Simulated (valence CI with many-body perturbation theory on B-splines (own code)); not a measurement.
# Energy levels of Rn XLVI

Calculated by valence CI with perturbative core correlation (CI+MBPT): five valence electrons over a frozen Dirac-Fock core [Kr], radial functions for each j: 7 s, 7 p, 8 d, 6 f, 4 g, 1 h, with the one-electron correlation potential Σ1 (screened to all orders), the two-electron term Σ2, the three-electron term Σ3, Breit, model QED; selected single and double excitations, second order for the rest, scaled by the run's own slope (own B-spline code, finite nucleus).

The last digits are not significant, and no measured levels were compared; by estimate large intervals hold to a few tenths of a per cent, small ones and those within an open d or f shell to about a per cent. Excitations out of the core, of the other parity, are not computed and may begin above about 164 eV (a cautious bound); beyond it only levels of the ground parity were kept, without lifetimes.

Levels 1 to 37 of 37, with energies above the lowest level, (4d3/2^4 4d5/2) J=5/2. "Leading %" is the weight of the configuration and term that name the level; weights of strongly mixed levels are sums over their largest components and can fall short. In the jj column 3d3/2^4 stands for four electrons in 3d with j = 3/2. Lifetimes count E1, E2, E3, M1 and M2 decay at the calculated energies, and are blank where another channel may lead or the interval is too uncertain; long ones can be off by a factor of two.

| No. | Configuration | Term | J | E (cm⁻¹) | Leading % | Lifetime | g | Second component | Leading jj |
| --- | --- | --- | --- | --- | --- | --- | --- | --- | --- |
| 1 | 4d5 | 2D | 5/2 | 0 | 26 |  | 1.266 | 24 % 4d5 4P | 4d3/2^4 4d5/2 (98 %) |
| 2 | 4d5 | 6S | 5/2 | 270900 | 33 | 1.57 μs | 1.336 | 22 % 4d5 2F | 4d3/2^3 4d5/2^2 (96 %) |
| 3 | 4d5 | 4G | 7/2 | 316050 | 31 | 3.31 μs | 1.169 | 25 % 4d5 2F | 4d3/2^3 4d5/2^2 (99 %) |
| 4 | 4d5 | 4D | 3/2 | 322170 | 39 | 1.52 μs | 1.144 | 27 % 4d5 4P | 4d3/2^3 4d5/2^2 (99 %) |
| 5 | 4d5 | 2H | 11/2 | 325670 | 45 |  | 1.100 | 31 % 4d5 4G | 4d3/2^3 4d5/2^2 (99 %) |
| 6 | 4d5 | 2G | 9/2 | 343640 | 34 | 2.31 ms | 1.134 | 25 % 4d5 4G | 4d3/2^3 4d5/2^2 (98 %) |
| 7 | 4d5 | 2D | 5/2 | 357080 | 36 | 71.9 μs | 1.127 | 24 % 4d5 4D | 4d3/2^3 4d5/2^2 (97 %) |
| 8 | 4d5 | 4P | 1/2 | 370920 | 38 | 337 μs | 1.758 | 33 % 4d5 2S | 4d3/2^3 4d5/2^2 (95 %) |
| 9 | 4d5 | 2F | 7/2 | 373230 | 40 | 67.6 μs | 1.067 | 35 % 4d5 2G | 4d3/2^3 4d5/2^2 (98 %) |
| 10 | 4d5 | 2D | 3/2 | 440160 | 63 | 17.5 μs | 0.801 | 18 % 4d5 4F | 4d3/2^3 4d5/2^2 (94 %) |
| 11 | 4d5 | 6S | 5/2 | 582640 | 37 | 772 ns | 1.326 | 26 % 4d5 2D | 4d3/2^2 4d5/2^3 (95 %) |
| 12 | 4d5 | 4D | 7/2 | 617110 | 52 | 1.36 μs | 1.213 | 42 % 4d5 4G | 4d3/2^2 4d5/2^3 (99 %) |
| 13 | 4d5 | 4G | 11/2 | 623010 | 50 | 2.02 μs | 1.094 | 49 % 4d5 2I | 4d3/2^2 4d5/2^3 (99 %) |
| 14 | 4d5 | 4G | 9/2 | 628670 | 64 | 2.03 μs | 1.145 | 35 % 4d5 2G | 4d3/2^2 4d5/2^3 (98 %) |
| 15 | 4d5 | 4D | 1/2 | 642790 | 78 | 1.09 μs | 0.443 | 18 % 4d5 2S | 4d3/2^2 4d5/2^3 (98 %) |
| 16 | 4d5 | 2I | 13/2 | 646190 | 100 | 10.1 μs | 1.071 |  | 4d3/2^2 4d5/2^3 (100 %) |
| 17 | 4d5 | 4P | 3/2 | 651100 | 53 | 799 ns | 1.166 | 35 % 4d5 4F | 4d3/2^2 4d5/2^3 (98 %) |
| 18 | 4d5 | 2F | 5/2 | 654360 | 42 | 1.43 μs | 1.020 | 32 % 4d5 4D | 4d3/2^2 4d5/2^3 (98 %) |
| 19 | 4d5 | 2H | 9/2 | 678220 | 52 | 1.23 μs | 1.106 | 48 % 4d5 4F | 4d3/2^2 4d5/2^3 (100 %) |
| 20 | 4d5 | 2G | 7/2 | 685790 | 61 | 4.01 μs | 0.986 | 35 % 4d5 2F | 4d3/2^2 4d5/2^3 (99 %) |
| 21 | 4d5 | 4F | 5/2 | 691130 | 65 | 1.16 μs | 1.053 | 26 % 4d5 2D | 4d3/2^2 4d5/2^3 (99 %) |
| 22 | 4d5 | 2D | 3/2 | 692410 | 83 | 2.97 μs | 0.863 | 15 % 4d5 4D | 4d3/2^2 4d5/2^3 (94 %) |
| 23 | 4d5 | 4P | 1/2 | 715620 | 47 | 1.59 μs | 1.753 | 42 % 4d5 2P | 4d3/2^2 4d5/2^3 (91 %) |
| 24 | 4d5 | 2G | 7/2 | 719110 | 48 | 2.28 μs | 1.033 | 32 % 4d5 2F | 4d3/2^2 4d5/2^3 (98 %) |
| 25 | 4d5 | 2G | 9/2 | 751300 | 80 | 4.15 μs | 1.104 | 10 % 4d5 2H | 4d3/2^2 4d5/2^3 (98 %) |
| 26 | 4d5 | 2P | 3/2 | 803750 | 74 | 3.98 μs | 1.184 | 23 % 4d5 2D | 4d3/2^2 4d5/2^3 (98 %) |
| 27 | 4d5 | 2D | 5/2 | 821040 | 80 | 2.35 μs | 1.182 | 9 % 4d5 2F | 4d3/2^2 4d5/2^3 (96 %) |
| 28 | 4d5 | 4P | 5/2 | 936140 | 34 | 509 ns | 1.248 | 26 % 4d5 2F | 4d3/2 4d5/2^4 (97 %) |
| 29 | 4d5 | 2F | 7/2 | 972200 | 28 | 741 ns | 1.185 | 27 % 4d5 4F | 4d3/2 4d5/2^4 (99 %) |
| 30 | 4d5 | 4D | 3/2 | 982000 | 31 | 597 ns | 1.008 | 28 % 4d5 2D | 4d3/2 4d5/2^4 (98 %) |
| 31 | 4d5 | 2H | 11/2 | 982510 | 54 | 945 ns | 1.074 | 27 % 4d5 2I | 4d3/2 4d5/2^4 (99 %) |
| 32 | 4d5 | 2G | 9/2 | 1005600 | 51 | 1.04 μs | 1.118 | 19 % 4d5 4F | 4d3/2 4d5/2^4 (98 %) |
| 33 | 4d5 | 2D | 5/2 | 1022000 | 58 | 942 ns | 1.110 | 23 % 4d5 2F | 4d3/2 4d5/2^4 (96 %) |
| 34 | 4d5 | 2G | 7/2 | 1034500 | 50 | 1.03 μs | 1.020 | 36 % 4d5 2F | 4d3/2 4d5/2^4 (98 %) |
| 35 | 4d5 | 2P | 1/2 | 1057600 | 44 | 1.02 μs | 1.358 | 38 % 4d5 2S | 4d3/2 4d5/2^4 (94 %) |
| 36 | 4d5 | 2D | 3/2 | 1121300 | 74 | 801 ns | 0.857 | 16 % 4d5 2P | 4d3/2 4d5/2^4 (96 %) |
| 37 | 4d5 | 2D | 5/2 | 1321400 | 37 |  | 1.159 | 24 % 4d5 2F | 4d5/2^5 (97 %) |

The ionisation energy to 4d4 3P_0 of the next ion comes out as 2358.8 eV (NIST: 2357 ± 4 eV (theoretical)). All 37 levels together are meant to be complete up to 1321400 cm⁻¹.

Run time: the run behind this needed 8.5 min of wall time on one thread of Intel Xeon at 2.3 GHz. The host was shared with other jobs, which can slow a run.
